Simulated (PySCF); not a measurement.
Problem. Give a PBE0-D3(BJ)/def2-SVP geometry of `C[C]#[W]([F])([F])[F]` (W(CMe)F3). (Singlet state.)

Solution. 
```xyz
9
C2H3F3W angstrom
W     -0.004    0.011   -1.603
C      0.004   -0.003    0.133
C      0.005   -0.011    1.598
H      0.537    0.869    1.995
H     -1.025    0.007    1.990
H      0.502   -0.915    1.986
F      1.816    0.022   -2.046
F     -0.926    1.590   -2.012
F     -0.909   -1.569   -2.042
```

Any rigid rotation of these coordinates is as good. Atoms count from 1 in this order. W1 (tungsten bonded to C and 3 F) is distorted tetrahedral (angles from 103.2° to 115.0°). All 3 F–W bonds measure 1.873 Å.

Bonds between heavy atoms (Å): W1–C2 1.737, W1–F7 1.873, W1–F8 1.873, W1–F9 1.873, C2–C3 1.465.

Computed with PBE0-D3(BJ)/def2-SVP geometry optimisation, gas phase, def2 core potentials past Kr (PySCF 2.14.0).

Point group: C3v (tolerance 0.08 Å). Not checked by PBE0-D3(BJ)/def2-SVP frequencies.

Cost: the PBE0-D3(BJ)/def2-SVP geometry optimisation behind this (9 atoms in its input) took 55 s on one thread (processor not recorded).
